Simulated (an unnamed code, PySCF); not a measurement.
C₃H₅N₃, SMILES N#C/N=C\CN.

Geometry optimised at B3LYP-D3(BJ)/def2-SVP. The structure was generated by enumeration; whether it is a known compound was not checked. The values are those of a single conformer.

Vertical ionisation energy (IE) and electron affinity (EA) in eV. Rows of orbital energies are one-electron estimates. Where ΔSCF, EOM or ADC give a negative EA the extra electron is unbound and the value depends on the basis.

```
level                                                                   IE     EA
-------------------------------------------------------------------  -----  -----
−ε(HOMO), −ε(LUMO), HF/def2-TZVP (PySCF)                             11.09  -1.78
−ε(HOMO), −ε(LUMO), PBE/def2-TZVP (PySCF)                             6.21   3.14
ΔSCF, PBE0/def2-SVPD (unnamed code), final states of multiplicity 2 and 2   9.70   0.30
ΔSCF, PBE/def2-SVPD (unnamed code), final states of multiplicity 2 and 2    9.25   0.27
```

Task: What vertical singlet–triplet gap does ΔSCF give with PBE0/def2-SVPD (unnamed code) and with PBE/def2-SVPD (unnamed code)? (Estimate from the structure and the level; the computed values follow.)

Result: 3.37 and 3.08 eV (triplet above singlet where positive).
